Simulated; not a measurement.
Born–Oppenheimer molecular dynamics of CH9NSSi (13 atoms, charge 0, multiplicity 1). It starts at the highest image of a converged band. Of that band: The profile has 2 maxima (images 4, 7) with wells between them (image 6): this band takes more than one step, which may be the mechanism or a detour left from its start path. A structure lower than the last end lies on the path between it and the top, so the climb from that side starts below the end, which may itself be a saddle point or a shallow side well. A vibrational analysis at the climbing image gives one clearly imaginary mode, 148i cm⁻¹: a first-order saddle point.

Method: RKS B3LYP/6-31G*.

```json
{"ensemble": "NVE (velocity Verlet)", "time step": "0.5 fs", "steps asked": "200", "starting velocities drawn for": "300 K", "seed": "6275"}
```

Frames 0.5 fs apart, positions in Å, forces in eV/Å.

Velocities at 45 fs (Å/ps):

```
Si -4.11 1.16 2.43
N -1.24 -1.53 -5.42
H 20.61 -7.03 -3.39
H 2.78 11.12 -0.03
C 1.83 -4.44 1.77
H -4.68 -5.13 -17.13
S 1.74 0.94 0.79
H 17.99 -5.99 -5.33
H -6.95 0.18 -9.36
H 1.64 22.77 0.67
H 6.16 -19.45 10.24
H 18.82 6.73 -3.04
H -1.72 8.72 -11.06
```

```xyz
13
Properties=species:S:1:pos:R:3:forces:R:3 time_fs=45 energy_less_start_eV=0.181 T=174
Si -0.443 -0.649 0.600 -1.24 0.29 -0.22
N 1.123 0.224 1.067 0.66 0.63 0.84
H -1.142 -0.606 1.961 0.32 -0.11 -0.44
H -0.130 -1.995 0.176 0.23 -0.59 0.27
C -1.570 0.218 -0.664 -0.16 -0.67 1.79
H 1.666 0.287 0.097 0.02 -0.34 -0.21
S 1.667 -0.460 -1.781 -0.03 0.51 0.02
H 1.004 1.136 1.512 -0.43 0.45 -0.44
H 1.680 -0.235 1.798 0.09 -0.65 -0.44
H -2.607 0.062 -0.310 0.21 0.10 -0.29
H -1.369 1.263 -0.700 0.07 1.09 -0.13
H -1.395 -0.209 -1.621 0.09 -0.41 -0.93
H 1.186 0.660 -2.408 0.16 -0.29 0.18
13
Properties=species:S:1:pos:R:3:forces:R:3 time_fs=45.5 energy_less_start_eV=0.185 T=171
Si -0.446 -0.649 0.601 -1.15 0.31 -0.25
N 1.122 0.223 1.064 0.63 0.61 0.67
H -1.131 -0.610 1.958 0.24 -0.10 -0.34
H -0.128 -1.990 0.176 0.25 -0.65 0.24
C -1.569 0.215 -0.663 -0.13 -0.82 1.69
H 1.664 0.284 0.088 0.01 -0.35 -0.18
S 1.668 -0.459 -1.780 -0.07 0.62 -0.05
H 1.013 1.134 1.509 -0.47 0.56 -0.40
H 1.677 -0.236 1.792 0.17 -0.73 -0.35
H -2.606 0.074 -0.310 0.14 0.03 -0.30
H -1.366 1.255 -0.695 0.14 1.33 -0.14
H -1.386 -0.206 -1.624 0.03 -0.39 -0.82
H 1.185 0.664 -2.413 0.21 -0.40 0.24
13
Properties=species:S:1:pos:R:3:forces:R:3 time_fs=46 energy_less_start_eV=0.183 T=173
Si -0.448 -0.648 0.602 -1.04 0.30 -0.31
N 1.122 0.223 1.062 0.59 0.59 0.51
H -1.120 -0.614 1.956 0.14 -0.09 -0.21
H -0.126 -1.987 0.177 0.26 -0.68 0.23
C -1.568 0.213 -0.661 -0.05 -0.87 1.48
H 1.661 0.281 0.079 -0.01 -0.36 -0.15
S 1.669 -0.459 -1.780 -0.10 0.71 -0.12
H 1.020 1.133 1.505 -0.49 0.64 -0.37
H 1.674 -0.238 1.786 0.24 -0.79 -0.27
H -2.604 0.086 -0.311 0.06 -0.05 -0.30
H -1.362 1.249 -0.690 0.19 1.43 -0.15
H -1.376 -0.204 -1.628 -0.04 -0.34 -0.63
H 1.185 0.667 -2.418 0.25 -0.48 0.29
13
Properties=species:S:1:pos:R:3:forces:R:3 time_fs=46.5 energy_less_start_eV=0.172 T=180
Si -0.450 -0.648 0.603 -0.91 0.26 -0.38
N 1.121 0.222 1.060 0.55 0.59 0.36
H -1.108 -0.618 1.952 0.04 -0.09 -0.07
H -0.123 -1.985 0.178 0.26 -0.68 0.22
C -1.567 0.210 -0.659 0.08 -0.81 1.20
H 1.659 0.276 0.069 -0.02 -0.37 -0.12
S 1.670 -0.458 -1.780 -0.12 0.76 -0.17
H 1.026 1.133 1.500 -0.49 0.66 -0.34
H 1.671 -0.242 1.780 0.29 -0.82 -0.20
H -2.603 0.097 -0.313 -0.03 -0.12 -0.30
H -1.359 1.248 -0.686 0.21 1.39 -0.15
H -1.367 -0.203 -1.635 -0.13 -0.25 -0.39
H 1.185 0.668 -2.422 0.28 -0.54 0.33
13
Properties=species:S:1:pos:R:3:forces:R:3 time_fs=47 energy_less_start_eV=0.156 T=191
Si -0.452 -0.647 0.604 -0.76 0.19 -0.46
N 1.121 0.222 1.057 0.51 0.61 0.25
H -1.096 -0.622 1.948 -0.07 -0.08 0.08
H -0.120 -1.985 0.180 0.25 -0.65 0.22
C -1.566 0.207 -0.657 0.24 -0.62 0.87
H 1.657 0.270 0.059 -0.03 -0.37 -0.10
S 1.671 -0.458 -1.779 -0.12 0.79 -0.20
H 1.031 1.135 1.494 -0.48 0.63 -0.32
H 1.670 -0.249 1.773 0.32 -0.81 -0.14
H -2.601 0.108 -0.315 -0.13 -0.18 -0.28
H -1.354 1.249 -0.682 0.21 1.21 -0.15
H -1.358 -0.203 -1.641 -0.21 -0.15 -0.11
H 1.186 0.669 -2.425 0.29 -0.56 0.35
13
Properties=species:S:1:pos:R:3:forces:R:3 time_fs=47.5 energy_less_start_eV=0.137 T=204
Si -0.455 -0.646 0.606 -0.60 0.09 -0.55
N 1.121 0.221 1.055 0.48 0.62 0.17
H -1.085 -0.627 1.945 -0.18 -0.07 0.23
H -0.116 -1.987 0.183 0.23 -0.58 0.23
C -1.565 0.204 -0.655 0.41 -0.34 0.54
H 1.654 0.264 0.049 -0.05 -0.36 -0.08
S 1.671 -0.457 -1.779 -0.11 0.78 -0.21
H 1.035 1.139 1.487 -0.44 0.54 -0.31
H 1.669 -0.257 1.765 0.31 -0.76 -0.12
H -2.600 0.119 -0.318 -0.22 -0.24 -0.27
H -1.349 1.254 -0.678 0.18 0.92 -0.14
H -1.349 -0.203 -1.649 -0.30 -0.05 0.17
H 1.188 0.668 -2.427 0.29 -0.56 0.35
13
Properties=species:S:1:pos:R:3:forces:R:3 time_fs=48 energy_less_start_eV=0.120 T=217
Si -0.457 -0.646 0.607 -0.42 -0.04 -0.64
N 1.121 0.221 1.052 0.46 0.64 0.13
H -1.074 -0.631 1.942 -0.28 -0.06 0.38
H -0.111 -1.990 0.186 0.20 -0.49 0.24
C -1.564 0.202 -0.653 0.57 0.01 0.22
H 1.652 0.257 0.039 -0.06 -0.34 -0.07
S 1.672 -0.456 -1.779 -0.09 0.74 -0.21
H 1.038 1.143 1.480 -0.39 0.42 -0.31
H 1.669 -0.267 1.757 0.28 -0.67 -0.11
H -2.599 0.129 -0.321 -0.29 -0.29 -0.25
H -1.344 1.260 -0.675 0.13 0.56 -0.14
H -1.341 -0.203 -1.656 -0.37 0.04 0.42
H 1.191 0.666 -2.429 0.28 -0.52 0.34
13
Properties=species:S:1:pos:R:3:forces:R:3 time_fs=48.5 energy_less_start_eV=0.107 T=226
Si -0.460 -0.645 0.608 -0.24 -0.18 -0.71
N 1.121 0.221 1.050 0.45 0.64 0.11
H -1.063 -0.636 1.940 -0.38 -0.05 0.51
H -0.106 -1.994 0.189 0.16 -0.38 0.25
C -1.563 0.199 -0.651 0.69 0.39 -0.05
H 1.649 0.248 0.029 -0.07 -0.32 -0.06
S 1.673 -0.455 -1.778 -0.05 0.67 -0.19
H 1.040 1.149 1.472 -0.34 0.26 -0.31
H 1.669 -0.278 1.749 0.22 -0.54 -0.14
H -2.599 0.139 -0.325 -0.34 -0.33 -0.24
H -1.338 1.268 -0.672 0.07 0.18 -0.13
H -1.334 -0.203 -1.661 -0.43 0.11 0.64
H 1.194 0.663 -2.430 0.26 -0.45 0.31
13
Properties=species:S:1:pos:R:3:forces:R:3 time_fs=49 energy_less_start_eV=0.099 T=231
Si -0.462 -0.644 0.608 -0.07 -0.33 -0.75
N 1.121 0.221 1.048 0.45 0.62 0.11
H -1.054 -0.641 1.939 -0.46 -0.04 0.62
H -0.100 -1.999 0.194 0.13 -0.26 0.27
C -1.562 0.196 -0.649 0.77 0.76 -0.28
H 1.646 0.239 0.018 -0.08 -0.29 -0.05
S 1.674 -0.455 -1.778 -0.01 0.57 -0.15
H 1.041 1.156 1.463 -0.27 0.09 -0.30
H 1.670 -0.291 1.741 0.14 -0.38 -0.17
H -2.600 0.147 -0.330 -0.35 -0.36 -0.23
H -1.332 1.276 -0.669 0.01 -0.19 -0.12
H -1.328 -0.202 -1.666 -0.48 0.17 0.80
H 1.198 0.659 -2.430 0.22 -0.36 0.26
13
Properties=species:S:1:pos:R:3:forces:R:3 time_fs=49.5 energy_less_start_eV=0.096 T=233
Si -0.465 -0.644 0.609 0.10 -0.48 -0.77
N 1.121 0.221 1.046 0.44 0.57 0.12
H -1.045 -0.646 1.939 -0.52 -0.03 0.70
H -0.095 -2.004 0.198 0.08 -0.13 0.28
C -1.560 0.193 -0.646 0.79 1.11 -0.44
H 1.643 0.230 0.007 -0.09 -0.25 -0.05
S 1.675 -0.454 -1.778 0.05 0.44 -0.10
H 1.041 1.162 1.453 -0.20 -0.08 -0.29
H 1.671 -0.305 1.732 0.05 -0.20 -0.22
H -2.602 0.155 -0.335 -0.33 -0.38 -0.23
H -1.326 1.284 -0.667 -0.04 -0.51 -0.11
H -1.323 -0.201 -1.668 -0.51 0.20 0.90
H 1.202 0.653 -2.429 0.17 -0.24 0.20
13
Properties=species:S:1:pos:R:3:forces:R:3 time_fs=50 energy_less_start_eV=0.097 T=233
Si -0.468 -0.643 0.610 0.25 -0.63 -0.73
N 1.121 0.221 1.043 0.43 0.49 0.11
H -1.038 -0.651 1.942 -0.57 -0.02 0.73
H -0.089 -2.010 0.204 0.04 -0.01 0.30
C -1.559 0.190 -0.644 0.75 1.41 -0.54
H 1.640 0.220 -0.004 -0.10 -0.21 -0.06
S 1.675 -0.453 -1.777 0.11 0.28 -0.04
H 1.041 1.169 1.443 -0.12 -0.23 -0.26
H 1.673 -0.319 1.723 -0.04 -0.02 -0.26
H -2.604 0.162 -0.341 -0.28 -0.39 -0.23
H -1.321 1.291 -0.665 -0.08 -0.78 -0.09
H -1.319 -0.200 -1.669 -0.51 0.20 0.93
H 1.207 0.647 -2.428 0.11 -0.09 0.13
13
Properties=species:S:1:pos:R:3:forces:R:3 time_fs=50.5 energy_less_start_eV=0.098 T=232
Si -0.470 -0.642 0.611 0.39 -0.77 -0.65
N 1.122 0.222 1.041 0.41 0.39 0.09
H -1.032 -0.656 1.946 -0.59 -0.01 0.73
H -0.083 -2.016 0.210 -0.01 0.11 0.30
C -1.557 0.188 -0.642 0.65 1.67 -0.58
H 1.636 0.209 -0.015 -0.10 -0.17 -0.06
S 1.676 -0.452 -1.777 0.18 0.12 0.04
H 1.041 1.175 1.432 -0.05 -0.36 -0.22
H 1.674 -0.334 1.713 -0.12 0.16 -0.28
H -2.608 0.168 -0.347 -0.20 -0.41 -0.22
H -1.315 1.296 -0.663 -0.12 -0.97 -0.08
H -1.317 -0.198 -1.667 -0.50 0.18 0.90
H 1.212 0.641 -2.426 0.05 0.06 0.04
```

Of the whole run (100 fs, mean temperature of the second half 449 K): The conserved energy stayed within 0.2 meV per atom of its start (net change 0.067 meV per atom), so the integration is sound. The kinetic energy rose, since the run started high on the potential surface and went downhill. It ends in pieces (CH7NSi + H2S), so much of that is their flight and rotation, not heat. A run of 0.1 ps of so small a system gives no equilibrium averages. The orbitals stay closed-shell, which can raise the energy where a bond breaks towards radicals; this wasn't checked here.

The run took 8.9 min on 2 threads of Intel(R) Xeon(R) Platinum 8375C CPU @ 2.90GHz (Ice Lake), on a shared host, peak memory 0.2 GiB.
